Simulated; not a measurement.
The numbers below are computed, except where a source is named.
Tm0.5+, 68.5 electrons, occupied as [Xe] 4f13 6s1.5 (fractional occupations, a model configuration).

Level of theory: Dirac Kohn-Sham, LDA (Slater exchange, Perdew-Wang correlation), spin-unpolarised, spherical densities, point nucleus; open shells are shared between the two j in proportion to 2j + 1 (a radial shooting solver on a logarithmic mesh with Libxc functionals).

Energy parts (eV):
part                      energy
total                 -369356.46
kinetic                408970.70
electron-nucleus      -915634.15
Hartree                144879.21
exchange-correlation    -7572.23

Orbitals (lengths in bohr, moments of r in powers of bohr; <r^-3> diverges for s and p1/2):
| orbital | occ. | eigenvalue (eV) | <1/r> | <r^2> | <r> | <r^-3> |
|---|---|---|---|---|---|---|
| 1s1/2 | 2 | -59169.95 | 79.06 | 0.0005491 | 0.02002 | - |
| 2s1/2 | 2 | -9980.857 | 19.05 | 0.008465 | 0.08434 | - |
| 2p1/2 | 2 | -9516.268 | 19.02 | 0.006093 | 0.07010 | - |
| 2p3/2 | 4 | -8537.121 | 16.42 | 0.007309 | 0.07749 | 12810 |
| 3s1/2 | 2 | -2244.999 | 6.973 | 0.05581 | 0.2207 | - |
| 3p1/2 | 2 | -2040.230 | 6.892 | 0.05155 | 0.2104 | - |
| 3p3/2 | 4 | -1833.545 | 6.223 | 0.05836 | 0.2243 | 2810 |
| 3d3/2 | 4 | -1483.154 | 6.113 | 0.04580 | 0.1974 | 480.1 |
| 3d5/2 | 6 | -1437.945 | 5.950 | 0.04769 | 0.2017 | 417.9 |
| 4s1/2 | 2 | -444.2088 | 2.922 | 0.2804 | 0.4980 | - |
| 4p1/2 | 2 | -361.9056 | 2.813 | 0.2922 | 0.5063 | - |
| 4p3/2 | 4 | -315.0439 | 2.579 | 0.3303 | 0.5385 | 636.6 |
| 4d3/2 | 4 | -179.4399 | 2.357 | 0.3716 | 0.5653 | 93.33 |
| 4d5/2 | 6 | -170.9157 | 2.300 | 0.3867 | 0.5768 | 79.69 |
| 4f5/2 | 5.57143 | -7.1999 | 1.706 | 0.8808 | 0.7962 | 11.78 |
| 4f7/2 | 7.42857 | -6.0005 | 1.672 | 0.9491 | 0.8198 | 11.18 |
| 5s1/2 | 2 | -56.6906 | 1.087 | 1.709 | 1.231 | - |
| 5p1/2 | 2 | -34.4254 | 0.9497 | 2.215 | 1.393 | - |
| 5p3/2 | 4 | -28.6556 | 0.8649 | 2.611 | 1.511 | 76.24 |
| 6s1/2 | 1.5 | -6.6510 | 0.3384 | 15.60 | 3.711 | - |

The highest occupied level is 4f7/2 at -6.001 eV. Summed over all electrons, <r^2> = 60.91 bohr^2, which gives a Langevin (diamagnetic) susceptibility term of -48.2 x 10^-6 cm^3/mol. The density falls to 0.001 e/bohr^3 at r = 4.72 bohr.

Run time: the calculation behind this took 0.26 s on one thread (processor not recorded).
